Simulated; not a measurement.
Cn I, configuration [Rn] 5f14 6d10 7s2 (a chosen configuration; the ground configuration is not known).

All-electron calculation, scalar-relativistic Kohn-Sham, r2SCAN, spin-polarised, spherical densities, finite nucleus; meta-GGA in the generalised Kohn-Sham scheme; Fermi nuclear charge, rms radius 6.07 fm (estimated from 0.836 A^(1/3) + 0.57 fm). Program: a radial shooting solver on a logarithmic mesh with Libxc functionals.

Energy parts (hartree):
| part | energy |
|---|---|
| total | -46915.1857 |
| kinetic | 62086.9283 |
| electron-nucleus | -125042.0253 |
| Hartree | 16722.0015 |
| exchange-correlation | -682.0902 |

Orbitals (lengths in bohr, moments of r in powers of bohr; r(max) is where P^2 peaks):
| orbital | occ. | eigenvalue (hartree) | <r^2> | <1/r> | r(max) | <r^4> |
|---|---|---|---|---|---|---|
| 1s | 2 | -7068.276 | 0.0001406 | 187.1 | 0.005268 | 6.225e-08 |
| 2s | 2 | -1440.363 | 0.002043 | 44.20 | 0.03428 | 7.571e-06 |
| 2p | 6 | -1082.117 | 0.002131 | 31.38 | 0.03184 | 9.221e-06 |
| 3s | 2 | -386.5167 | 0.01330 | 15.75 | 0.09929 | 0.0002696 |
| 3p | 6 | -290.7513 | 0.01600 | 12.29 | 0.1079 | 0.0004016 |
| 3d | 10 | -232.4280 | 0.01370 | 11.04 | 0.08954 | 0.0003253 |
| 4s | 2 | -110.5204 | 0.05943 | 6.872 | 0.2203 | 0.005029 |
| 4p | 6 | -79.48582 | 0.07524 | 5.591 | 0.2465 | 0.008178 |
| 4d | 10 | -57.20275 | 0.08131 | 4.995 | 0.2494 | 0.009992 |
| 4f | 14 | -36.54296 | 0.07364 | 4.628 | 0.2105 | 0.009117 |
| 5s | 2 | -28.51853 | 0.2310 | 3.235 | 0.4402 | 0.07384 |
| 5p | 6 | -18.27747 | 0.3093 | 2.650 | 0.5037 | 0.1343 |
| 5d | 10 | -10.15763 | 0.3969 | 2.267 | 0.5536 | 0.2305 |
| 5f | 14 | -2.70565 | 0.5854 | 1.829 | 0.6118 | 0.5765 |
| 6s | 2 | -5.05085 | 0.9663 | 1.473 | 0.8739 | 1.314 |
| 6p | 6 | -2.30013 | 1.536 | 1.125 | 1.062 | 3.459 |
| 6d | 10 | -0.30894 | 3.571 | 0.7476 | 1.389 | 23.51 |
| 7s | 2 | -0.35328 | 6.748 | 0.5246 | 2.070 | 72.06 |

The highest occupied level is 6d at -8.407 eV. The electron density at the nucleus is 4.052e+07 e/bohr^3 (large components only). The density falls to 0.001 e/bohr^3 at r = 4.27 bohr.

The calculation behind this needed 0.39 s of wall time on one thread (processor not recorded).
